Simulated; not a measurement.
# One elementary step

Start structure (C2H8FSi, doublet), relaxed at PBE0-D4/def2-TZVP:

H1  (0.276, -0.613, 0.874)
C2  (0.497, 0.351, 1.337)
Si3  (0.153, 1.751, 0.145)
C4  (-0.590, -2.241, -1.291)
F5  (-0.699, -1.017, -1.801)
H6  (1.546, 0.352, 1.642)
H7  (-0.117, 0.448, 2.235)
H8  (0.457, 3.061, 0.786)
H9  (0.995, 1.631, -1.075)
H10  (-1.277, 1.762, -0.265)
H11  (0.281, -2.795, -1.613)
H12  (-1.522, -2.690, -0.973)
(Å)

The step: CH₆Si ([CH3][SiH3]) + CH₂F ([CH2][F]) → CH₅Si ([CH2][SiH3]) + CH₃F ([CH3][F]); bonds formed: H1–C4; bonds broken: H1–C2. Program: an electronic-structure code. Basis: def2-TZVPP and def2-QZVPP. Cores are frozen in the correlated methods; orbitals are unrestricted. Extrapolation: Hartree–Fock as exp(−7.88 √X), correlation as X^−2.97. Energies below are by CCSD(T) at an estimated basis limit (MP2 extrapolated from triple and quadruple zeta, plus CCSD(T) − MP2 in triple zeta).

(1) What are the electronic barrier and the energy of the step, from the start structure to the end structure? (Judge from chemistry; the value comes from the calculation.)

T1 diagnostic: at most 0.015. ⟨S²⟩ of the unrestricted Hartree–Fock references: 0.76 to 0.79 (a pure state has 0.75). The end structure is not quite a true minimum (one mode of 29i cm⁻¹).

## Answers

(1) Computed: Barrier 17.56 kcal/mol; step energy -0.43 kcal/mol (downhill); reverse barrier, their difference, 17.99 kcal/mol. Barrier and step energy count from the start structure, the reverse barrier from the end structure.

The saddle point: One imaginary mode of 1607i cm⁻¹.
```
 pair  start (Å)  saddle (Å)  end (Å)
H1–C4       2.84        1.35     1.09
H1–C2       1.09        1.35     2.88
```

Zero-point energy (harmonic, PBE0-D4): ZPE is 54.12 kcal/mol at the start and 52.54 kcal/mol at the saddle, so the barrier goes from 17.56 to 15.98 kcal/mol.

Radical steps of this kind take place in plasma deposition and etching.

Labels in which every atom is bracketed show which atoms are joined, not bond orders.

For scale, one of the runs: CCSD(T)/def2-TZVPP, 247 basis functions, launched by `dft run in.yaml --threads 8 --pin off --events-out ev --progress --plain --max-ram 19148MiB`. Time: 4.7 min of wall clock on 8 CPU threads of an Arm Neoverse V1; the host was shared. Peak host memory: 14 GiB.
